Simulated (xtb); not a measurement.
Here is a job for xtb.
```
$ xtb mol.xyz --gfn 2 --opt vtight --json

# file mol.xyz
16

C      2.27675137    -0.65198441     0.03189358
C      0.96912552     0.04790483     0.31503620
N      0.00647152    -0.15281340    -0.75438188
C     -1.22235304     0.61953327    -0.58864181
C     -2.08351220     0.00097286     0.53358658
H      2.06986994    -1.66753198    -0.22573669
H      2.70949143    -0.21614268    -0.85606354
H      2.99016288    -0.53081992     0.79056341
H      1.14559862     1.07131219     0.58251178
H      0.52515232    -0.42156805     1.27157482
H      0.47762504     0.24037443    -1.65263661
H     -1.03382836     1.64787859    -0.23832206
H     -1.79033783     0.59994228    -1.52279168
H     -1.71913257     0.07382631     1.49919419
H     -2.24820076    -1.07424198     0.27951540
H     -3.06272042     0.46696603     0.54762882
```

What does this run give for the HOMO-LUMO gap, total energy at the end of the optimisation?


HOMO-LUMO gap: 10.73 eV
total energy at the end of the optimisation: -17.0844 Eh
